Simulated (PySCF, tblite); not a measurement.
Isomers of C2H8NSi (doublet state), one GFN2-xTB conformer each. Single-point energies are computed at B3LYP/pcH-1 (PySCF, gas phase, no added dispersion term), electronic only. GFN2-xTB treats the open shell by occupation alone, and not every SCF solution was tested for stability.

```tsv
SMILES	GFN2-xTB relative energy (kcal/mol)
[CH2]CN[SiH3]	15.2
CN(C)[SiH2]	0.0
```

Conformers: `[CH2:1][CH2:2][NH:3][SiH3:4]` (doublet state) with H–C1–C2–N3 -95° and 65°, C1–C2–N3–Si4 -85°; `[CH3:1][N:2]([CH3:3])[SiH2:4]` (doublet state) with C1–N2–Si4–H -163° and -41°.

Q: What does B3LYP/pcH-1 give for the same structures?

A: 
```csv
SMILES,B3LYP/pcH-1 E (Eh),B3LYP/pcH-1 (kcal/mol),GFN2-xTB (kcal/mol),point group
CN(C)[SiH2],-425.25345,0.0,0.0,Cs
[CH2]CN[SiH3],-425.23844,9.4,15.2,C1
```

Both levels put the same isomer lowest. As drawn, the higher has an N–H bond, which the lower lacks.

Q: What happens when harmonic zero-point energies from GFN2-xTB frequencies are added?

A: 
| SMILES | ZPE (kcal/mol) | electronic (kcal/mol) | with ZPE (kcal/mol) |
| --- | --- | --- | --- |
| CN(C)[SiH2] | 60.0 | 0.0 | 0.0 |
| [CH2]CN[SiH3] | 56.5 | 9.4 | 5.9 |

The zero-point energies span 3.5 kcal/mol. The order is unchanged.

Wall times with 12 atoms in the input: PySCF (2 runs), 25 to 32 s each. They ran on one thread of Arm Neoverse V2 or Intel Xeon at 2.7 GHz. Each time covers all that its run computed. The hosts were shared with other jobs, which can slow a run.
